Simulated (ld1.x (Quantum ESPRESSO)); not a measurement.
# Logarithmic derivatives: lithium (Li), PAW

* Element: lithium
* Generator: ld1.x (Quantum ESPRESSO) 7.5
* Type: PAW
* Functional: LDA (PZ)
* Relativity: fully relativistic
* Frozen core: none
* Valence charge: 3
* Reference configuration: 1s2 2s1 2p0
* Partial waves: 1s (bound): rcut 1.00, rcutus 1.30 bohr; 2s (bound): rcut 1.00, rcutus 1.30 bohr; 2p (bound, empty): rcut 3.35, rcutus 4.30 bohr; 2p channel at 0.25 Ry: rcut 3.35, rcutus 4.30 bohr; 3d channel at 0.35 Ry: rcut 3.50, rcutus 4.00 bohr; 3d channel at 1.1 Ry: rcut 3.50, rcutus 4.00 bohr
* Local potential: all-electron potential smoothed inside 3.70 bohr (lloc = -1)
* Core correction: none
* Augmentation charge: PSQ, inside the norm-conserving radii

Open shells are filled in proportion to 2j + 1 (rel_dist='average').

The phase is arctan(r·u′/u) with u = r·R(r), unwrapped; energies in Ry, scanned from -6 to 5 Ry. A pole is an energy at which the radial function vanishes at the test radius. The pseudo phase is shifted by a multiple of π to meet the all-electron one at the reference energy, and phase errors are pseudo minus all-electron; the curves can meet again beyond the range given. Levels narrower than the energy grid can be missing from the lists of poles.

For each channel, where are the poles, and over which energies does the pseudopotential scatter like the atom?

```json
{"channel": "s", "radius (bohr)": "4.63", "reference energy (Ry)": "-0.21", "poles, all-electron": "0.05, 1.89, 4.82", "poles, pseudo": "0.05, 2.10", "unbroken range about the reference energy with phases within 0.05 rad": "below 0.6", "phase error 1 Ry above the reference energy (rad)": "+0.240"}
{"channel": "p1/2", "radius (bohr)": "4.63", "reference energy (Ry)": "-0.08", "poles, all-electron": "0.22, 1.75, 4.27", "poles, pseudo": "0.22, 2.18", "unbroken range about the reference energy with phases within 0.05 rad": "below 0.7", "phase error 1 Ry above the reference energy (rad)": "+0.275"}
{"channel": "p3/2", "radius (bohr)": "4.63", "reference energy (Ry)": "-0.08", "poles, all-electron": "0.22, 1.75, 4.27", "poles, pseudo": "0.22, 2.18", "unbroken range about the reference energy with phases within 0.05 rad": "below 0.7", "phase error 1 Ry above the reference energy (rad)": "+0.276"}
{"channel": "d3/2", "radius (bohr)": "4.63", "reference energy (Ry)": "0.35", "poles, all-electron": "1.03, 3.14", "poles, pseudo": "1.03, 3.25", "unbroken range about the reference energy with phases within 0.05 rad": "below 3.8", "phase error 1 Ry above the reference energy (rad)": "+0.000"}
{"channel": "d5/2", "radius (bohr)": "4.63", "reference energy (Ry)": "0.35", "poles, all-electron": "1.03, 3.14", "poles, pseudo": "1.03, 3.25", "unbroken range about the reference energy with phases within 0.05 rad": "below 3.8", "phase error 1 Ry above the reference energy (rad)": "+0.000"}
```

The ghost test of this file was not conclusive.

Phases in the p3/2 channel:

| E (Ry) | all-electron | pseudo |
| --- | --- | --- |
| -6.00 | 1.482 | 1.482 |
| -5.48 | 1.477 | 1.477 |
| -4.96 | 1.472 | 1.473 |
| -4.44 | 1.467 | 1.467 |
| -3.92 | 1.460 | 1.460 |
| -3.40 | 1.451 | 1.452 |
| -2.88 | 1.440 | 1.441 |
| -2.36 | 1.426 | 1.426 |
| -1.84 | 1.405 | 1.405 |
| -1.32 | 1.371 | 1.371 |
| -0.80 | 1.300 | 1.301 |
| -0.28 | 0.962 | 0.963 |
| 0.24 | -1.589 | -1.589 |
| 0.76 | -2.350 | -2.281 |
| 1.28 | -4.538 | -4.461 |
| 1.80 | -4.725 | -4.656 |
| 2.32 | -4.863 | -4.728 |
| 2.84 | -5.863 | -4.779 |
| 3.36 | -7.677 | -4.834 |
| 3.88 | -7.807 | -4.923 |
| 4.40 | -7.868 | -5.184 |
| 4.92 | -7.927 | -6.830 |

Timing: the calculation behind this needed 3.9 s (wall time) on one thread (processor not recorded).
